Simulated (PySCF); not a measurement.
This PySCF input asks for the NMR shieldings of SMILES CC#C[Si@@H](C#N)CF, C$_{5}$H$_{6}$FNSi; the geometry comes from GFN2-xTB.

```python
import basis_set_exchange as bse
import numpy as np
from pyscf import gto, dft
from pyscf.prop import nmr

atoms = """
C     3.116257   -0.482311    0.181572
C     1.723146   -0.113201    0.191619
C     0.557980    0.201658    0.192618
Si   -1.226611    0.638412    0.219632
C    -1.483181    2.007815   -1.032261
N    -1.637152    2.851753   -1.790782
C    -2.278494   -0.819978   -0.461445
F    -2.230425   -1.893149    0.406245
H     3.343885   -1.047425   -0.721888
H     3.738610    0.411847    0.207050
H     3.341766   -1.098712    1.051407
H    -1.716344    1.086760    1.524187
H    -3.335506   -0.558503   -0.568980
H    -1.914608   -1.185438   -1.426119
"""
names = dict.fromkeys(["C", "Si", "N", "F", "H"], "pcSseg-1")
basis = {el: gto.basis.parse(bse.get_basis(n, elements=[el], fmt="nwchem")) for el, n in names.items()}
mol = gto.M(atom=atoms, basis=basis, charge=0, verbose=0)
mf = dft.RKS(mol, xc="PBE0")
mf.grids.level = 2
mf.grids.alignment = dft.numint.BLKSIZE   # the property module wants whole blocks of grid points
mf.conv_tol = 1e-9
mf.kernel()

calc = nmr.RKS(mf)   # GIAO
C = mf.mo_coeff
Co = C[:, mf.mo_occ > 0]
resp = mf.gen_response(singlet=True, hermi=2)
def vind(x):   # induced exchange potential for any number of trial vectors
    d = np.einsum("pi,xij,qj->xpq", C, 2 * x.reshape(-1, C.shape[1], Co.shape[1]), Co, optimize=True)
    return np.einsum("xpq,pi,qj->xij", resp(d - d.transpose(0, 2, 1)), C, Co, optimize=True).ravel()
mo1, _ = nmr.rhf.solve_mo1(calc, with_cphf=vind)
sigma = calc.kernel(mo1)
for i, s in enumerate(sigma):   # ppm
    w = np.linalg.eigvalsh((s + s.T) / 2)
    print("%2d %-2s iso %8.1f  s11 %8.1f  s22 %8.1f  s33 %8.1f" % (i, mol.atom_pure_symbol(i), w.mean(), *w))
```

**Question.** Give the expected output.

**Answer.** 
```
 0 C  iso    180.9  s11    171.9  s22    172.3  s33    198.5
 1 C  iso     68.2  s11    -31.7  s22    -29.1  s33    265.3
 2 C  iso    110.4  s11     28.6  s22     33.1  s33    269.3
 3 Si iso    428.3  s11    386.8  s22    447.6  s33    450.5
 4 C  iso     64.9  s11    -48.6  s22    -45.6  s33    288.9
 5 N  iso    -96.3  s11   -297.7  s22   -288.4  s33    297.3
 6 C  iso    106.2  s11     62.7  s22     82.8  s33    173.1
 7 F  iso    472.0  s11    425.0  s22    484.9  s33    506.2
 8 H  iso     29.5  s11     24.5  s22     27.8  s33     36.2
 9 H  iso     29.5  s11     24.5  s22     27.7  s33     36.2
10 H  iso     29.5  s11     24.6  s22     27.7  s33     36.3
11 H  iso     26.8  s11     23.9  s22     24.6  s33     31.9
12 H  iso     26.7  s11     22.6  s22     26.9  s33     30.5
13 H  iso     26.6  s11     22.9  s22     26.5  s33     30.2
```

These numbers come from an equivalent density-fitted implementation of the same equations, which agrees with the script to about 0.01 ppm for H and up to a few tenths of a ppm for heavy atoms, so last digits may differ.

**Question.** Turn these shieldings into chemical shifts. Scale: TMS for ¹³C (σref 186.93) and ²⁹Si (σref 349.16) and ¹H (σref 31.72); ¹⁵N (σref 267.73) vs NH3; CFCl3 for ¹⁹F (σref 170.95) (reference shieldings calculated alike).

**Answer.** Averaging equivalent atoms: C 4: 122.0; C 1: 118.8; C 6: 80.7; C 2: 76.6; C 0: 6.0; Si 3: -79.2; N 5: 364.0; F 7: -301.1; H 13: 5.16; H 12: 5.03; H 11: 4.90; H 8/9/10: 2.22 ppm. Unscaled 19F shifts against computed CFCl3 carry errors that often reach 10 to 50 ppm. Experimental scales use liquid or dissolved standards, which lie at an offset from isolated NH3 (liquid NH3: subtract about 20 ppm). Unscaled 15N shifts of sp2 nitrogen come out 20 to 40 ppm too high even then.

Size and cost of the density-fitted run: 173 basis functions, 39 s wall time on 1 thread of an Arm Neoverse N1, shared host; peak memory 0.77 GiB.
